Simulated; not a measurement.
Start from `C[SiH2]B(O)Cl` and change one atom or group to get `OB([SiH3])Cl`.

PBE0-D4/def2-TZVP geometries, multiplicity 1. Each molecule was computed in one conformer, which needn't be the lowest.

```csv
property,`C[SiH2]B(O)Cl`
size of the dipole moment (ωB97M-V/def2-TZVPP) / D,2.08
LUMO energy (ωB97M-V/def2-TZVPP) / eV,0.93
size of the dipole moment (PBE/def2-TZVPP) / D,1.91
HOMO–LUMO gap (ωB97M-V/def2-TZVPP) / eV,11.04
LUMO energy (PBE0/def2-TZVPP) / eV,-1.03
size of the dipole moment (B3LYP/def2-TZVPP) / D,2.05
```

(1) What does the change do to each property? (Estimate.)

Answers

(1) Computed: 
```
                                          property  `OB([SiH3])Cl`  shift
size of the dipole moment (ωB97M-V/def2-TZVPP) / D            1.35  -0.73
             LUMO energy (ωB97M-V/def2-TZVPP) / eV            0.94   0.01
    size of the dipole moment (PBE/def2-TZVPP) / D            1.39  -0.52
           HOMO–LUMO gap (ωB97M-V/def2-TZVPP) / eV           11.51   0.47
                LUMO energy (PBE0/def2-TZVPP) / eV           -1.09  -0.06
  size of the dipole moment (B3LYP/def2-TZVPP) / D            1.33  -0.72
```

With PBE0 the HOMO falls by 0.47 eV and the LUMO falls by 0.06 eV, so the gap widens by about 0.41 eV. PBE moves the HOMO by -0.49 eV and ωB97M-V by -0.45 eV. Dipoles are sizes alone; their direction can turn.

B3LYP here is the variant with VWN-RPA as its local correlation; programs differ in this.

Positive LUMOs are unbound, so they and the gaps depend on the basis.

Wall-clock times of runs on species here (8 to 11 atoms): PBE0-D4/def2-TZVPP single point (2 runs), 2.5 to 3.3 s each on 2 to 4 threads; wB97M-V/def2-TZVPP single point (2 runs), 9.5 to 11 s each on 2 to 4 threads; PBE0-D4/def2-TZVP relaxation (2 runs), 26 to 30 s each on 2 to 4 threads; PBE0-D4/def2-TZVP vibrational analysis, 1.8 min on 2 threads. The processor was Arm Neoverse V2. The hosts were shared, so the times are rough. The program was a development build.
